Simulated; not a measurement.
The structure below was handed to an optimiser as a first guess. [Mo(O)F3]+ (intended: SMILES [O]=[Mo+]([F])([F])[F]), positions of Mo1 and F4 exchanged.

```xyz
5

Mo    -1.1779    -1.0160    -0.7140
O      0.9998     0.5178    -1.1580
F      0.9206    -0.8690     1.1535
F     -0.0031    -0.0023     0.0026
F     -0.7393     1.3695     0.7160
```
Charge +1, spin multiplicity 1.

Method: PBE0/def2-TZVP with def2 ECPs, restricted as run.

After 14 energy evaluations the energy has fallen by 530.2 kcal/mol and the intended bonds are there. Against the start: Newly counted as bonds: Mo1–O2 (2.70 → 1.62 Å), Mo1–F3 (2.81 → 1.77 Å), Mo1–F5 (2.82 → 1.77 Å). The end point (C3v): minimum.

Final geometry:
Bonds (Å): Mo1–O2 1.620, Mo1–F3 1.769, Mo1–F4 1.769, Mo1–F5 1.769; angles (°): O2–Mo1–F3 106.5, O2–Mo1–F4 106.5, O2–Mo1–F5 106.5, F3–Mo1–F4 112.2, F3–Mo1–F5 112.2, F4–Mo1–F5 112.2.

Bonds are judged by distance (1.2 times the sum of covalent radii, 1.32 for bridging hydrogen, 1.5 where pieces are held stiffly; atoms across a flat four-ring of two O, N, S or halogen bridges, and doubly bridged s-block atoms, are not joined).
